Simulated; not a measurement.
An input meant for Ga(OMe)3 (C₃H₉GaO₃) (charge 0, singlet).

```yaml
crystal:
  periodic: [false, false, false]
  atoms:
    - {symbol: Ga, position_ang: [0.000220, -0.000562, 0.000679]}
    - {symbol: O, position_ang: [1.419762, 0.417174, -1.008071]}
    - {symbol: C, position_ang: [2.599402, -0.370514, -1.009542]}
    - {symbol: H, position_ang: [2.554027, -1.251450, -0.330488]}
    - {symbol: H, position_ang: [3.471134, 0.249859, -0.700428]}
    - {symbol: H, position_ang: [2.804853, -0.746565, -2.037546]}
    - {symbol: O, position_ang: [-1.462800, 1.031444, -0.042441]}
    - {symbol: C, position_ang: [-1.540680, 2.190819, -0.856009]}
    - {symbol: H, position_ang: [-0.625803, 2.378556, -1.461793]}
    - {symbol: H, position_ang: [-1.716901, 3.089880, -0.222686]}
    - {symbol: H, position_ang: [-2.399822, 2.104106, -1.559318]}
    - {symbol: O, position_ang: [0.044336, -1.447409, 1.055205]}
    - {symbol: C, position_ang: [-1.058842, -1.820273, 1.865247]}
    - {symbol: H, position_ang: [-0.740503, -1.887186, 2.930262]}
    - {symbol: H, position_ang: [-1.432142, -2.825648, 1.564376]}
    - {symbol: H, position_ang: [-1.916241, -1.112242, 1.812573]}
basis:
  gaussian: {orbitals: def2-mTZVP}
magnetization: {spin_polarized: true, initial_magnetization: 1}
hamiltonian: {xc: {name: wB97X}}
accuracy: high
scf: {lower_state_search: full}
```

```sh
$ dft run in.yaml --threads 4 --pin off --events-out ev --progress --plain --max-ram 8704MiB
```

It prints (some lines left out):

```
Error: a molecule whose nuclei and cores have a total charge of 82 cannot have a net charge of 0 together with 1 unpaired electrons
```

In this input the number of unpaired electrons doesn't fit the electron count. The program refused the input.

Time and hardware: the run behind this (16 atoms in its input) lasted 0.05 s of wall time on 4 threads of Arm Neoverse V2. The host was shared, so the time is rough. The program was a development build.
